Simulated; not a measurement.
Reactions of CH$_{6}$AlBrSi, SMILES `[CH3][AlH][SiH2]Br`.

Computed with an electronic-structure code on PBE0-D4/def2-TZVP structures; ΔE is electronic, products minus reactants. CCSD(T)/CBS is the MP2 limit (def2-TZVPP, def2-QZVPP) plus CCSD(T) − MP2 in def2-TZVPP, frozen cores. This one scheme is used for every species. Functionals use def2-TZVPP. Elements past krypton have def2 core potentials. For Br, Se, Sn outer-core shells are correlated without core-valence functions, which leaves a few kJ/mol of doubt a bond. Scalar relativity is left out up to krypton. Each species was taken in one conformer, which may not be the lowest. Close contacts that the SMILES don't draw, and that count in the energies: Br···Al 2.67 Å in `[CH3][AlH][SiH2]Br`.

```tsv
reaction	PBE0-D4 (eV)	CCSD/CBS(def2) (eV)	CCSD(T)/CBS(def2) (eV)
`[CH3][AlH][SiH2]Br` + H₂ → `[SiH3]Br` + `[CH3][AlH2]`	0.07	-0.14	-0.04
`[CH3][AlH][SiH2]Br` → `[CH3][AlH2]` + `[SiH]Br`	2.32	2.07	2.13
`[CH3][AlH][SiH2]Br` + H₂ → `[CH3][AlH][SiH3]` + HBr	0.84	0.77	0.84
`[CH3][AlH][SiH2]Br` + `CO[SiH3]` → `[SiH3]Br` + `CO[SiH2][AlH][CH3]`	0.24	0.19	0.22
`[CH3][AlH][SiH2]Br` + `NC[SiH3]` → `[CH3][AlH][NH]C[SiH3]` + `[SiH3]Br`	-0.74	-0.95	-0.92
`[CH3][AlH][SiH2]Br` + H–F → `[CH3][AlH][SiH2]F` + HBr	-0.05	-0.20	-0.14
`[CH3][AlH][SiH2]Br` + `Fc1ccc[nH]1` → `[CH3][AlH][SiH2]F` + `Brc1ccc[nH]1`	-0.32	-0.55	-0.53
`[CH3][AlH][SiH2]Br` + `[OH][SnH2][SeH]` → `[CH3][AlH][SnH2][OH]` + `[SeH][SiH2]Br`	-0.06	-0.15	-0.11
`[CH3][AlH][SiH2]Br` + `O[SiH2]O` → `[CH3][AlH][O][SiH2]O` + `[SiH3]Br`	-1.39	-1.68	-1.61
`[CH3][AlH][SiH2]Br` + `C#C[SeH]` → `[SeH][SiH2]Br` + `C#[C][AlH][CH3]`	-1.50	-1.75	-1.70
```

Largest T1 diagnostic: 0.013, for `[CH3][AlH][SnH2][OH]`.

Wall times of runs on species here (2 to 15 atoms): PBE0-D4/def2-TZVPP single point (22 runs), 0.05 to 6 s each; PBE0-D4/def2-TZVP relaxation (22 runs), 0.15 s to 2.5 min each; MP2/def2-QZVPP single point (15 runs), 4.9 to 40 s each; PBE0-D4/def2-TZVP vibrational analysis (19 runs), 0.15 s to 2.4 min each. They ran on 2 to 4 threads of various AMD EPYC, Arm Neoverse and Intel Xeon processors (where recorded). Some hosts were shared, so the times are rough. The program was a development build.
